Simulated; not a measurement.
Fractional charge and spin in the 6p shell of polonium: the spin-up occupation runs from 2 to 3 and the spin-down occupation from 0 to 1; the fullest corner is Po, [Hg] 6p(up 3, down 1). Method: scalar-relativistic Kohn-Sham, PBE, spin-polarised, spherical densities, finite nucleus; Fermi nuclear charge, rms radius of each element as measured or else 0.836 A^(1/3) + 0.57 fm; computed with a radial shooting solver on a logarithmic mesh with Libxc functionals. Energy (eV) above the fullest corner. The planes named below are the two flat planes that join the four corners, with an edge along up + down = one added electron.

down \ up,2,2.25,2.5,2.75,3
0,25.981,20.778,16.089,11.906,8.219
0.25,21.173,16.517,12.364,8.703,5.526
0.5,16.850,12.730,9.099,5.949,3.266
0.75,13.005,9.408,6.287,3.631,1.429
1,9.628,6.540,3.915,1.739,0.000

Corners above the fullest one (they belong to Po+ and the next ion): (up 3, down 0) 8.219 eV, (up 2, down 1) 9.628 eV, (up 2, down 0) 25.981 eV. With half an added electron in each spin the energy lies 0.176 eV from the planes, and with half an added electron in spin up alone -1.011 eV. The planes are only a guide here: the flat-plane condition holds for ground states with one frontier orbital, while this shell is degenerate and averaged over m.

Timing: 25 timed runs behind this needed 0.25 to 3.6 s of wall time each (median 0.25 s), on one thread (processor not recorded).
